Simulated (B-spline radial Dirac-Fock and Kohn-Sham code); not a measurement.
Binding energies of Np in different valence configurations

Model: multi-electron Dirac-Fock with separately optimised hole states, Breit and Lamb-shift corrections added in first order. Program: a radial atomic solver. No correlation.

Reference: the tabulated ground configuration [Rn] 5f4 6d1 7s2, with 2s 22438.7 eV, 2p1/2 21606.5 eV, 3s 5754.1 eV, 3p1/2 5378.2 eV, 4p3/2 1097.8 eV, 4f7/2 410.1 eV, Kα1 101054.4 eV, Kβ1 114221.8 eV, Lα1 13942.5 eV, Lβ2 16834.5 eV.

**Question.** One of these configurations gives the following shifts from the reference, in eV: average energy +1.72, 2s -1.46, 2p1/2 -1.43, 3s -1.44, 3p1/2 -1.43, 4p3/2 -1.41, 4f7/2 -1.41, Kα1 +0.06, Kβ1 +0.04, Lα1 -0.02, Lβ2 -0.04. Which?
A. [Rn] 5f5 7s2
B. [Rn] 5f2 6d3 7s2
C. [Rn] 5f4 6d2 7s1
D. [Rn] 5f4 7s2 7p1
E. [Rn] 5f6 6d1
F. [Rn] 5f3 6d2 7s2
G. [Rn] 5f4 6d3
H. [Rn] 5f3 6d1 7s2 7p1

**Answer.** C. The others give [Rn] 5f3 6d1 7s2 7p1: 2s +8.42; [Rn] 5f4 7s2 7p1: 2s +2.91; [Rn] 5f5 7s2: 2s -5.00; [Rn] 5f3 6d2 7s2: 2s +5.37; [Rn] 5f6 6d1: 2s -10.82; [Rn] 5f2 6d3 7s2: 2s +11.03; [Rn] 5f4 6d3: 2s -2.60.

Values without a named source are computed, but for edge energies of neutral atoms, which are taken from tables.
